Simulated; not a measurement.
Results at the PBE0-D4/def2-TZVP geometry: LUMO energy (ωB97M-V/def2-TZVPP) -0.58 eV; HOMO energy (B3LYP/def2-TZVPP) -9.17 eV; zero-point energy (PBE0-D4/def2-TZVP) 33.4 kJ/mol.

Which molecule gave them?
A. `FSF`
B. `C/C=C/CC`
C. `[KH]`
D. `O=[N+]([O-])Cl`

D. The others give `FSF`: 0.65, -6.96, 12.3; `[KH]`: -0.39, -4.19, 5.8; `C/C=C/CC`: 2.64, -6.71, 358.8.

B3LYP here is the variant with VWN-RPA as its local correlation; programs differ in this.

Wall-clock times of runs on species here: PBE0-D4/def2-TZVP vibrational analysis (4 runs), 2.9 s to 2.1 min each. They ran on 2 to 4 threads of various AMD EPYC and Intel Xeon processors. Shared hosts; development build.
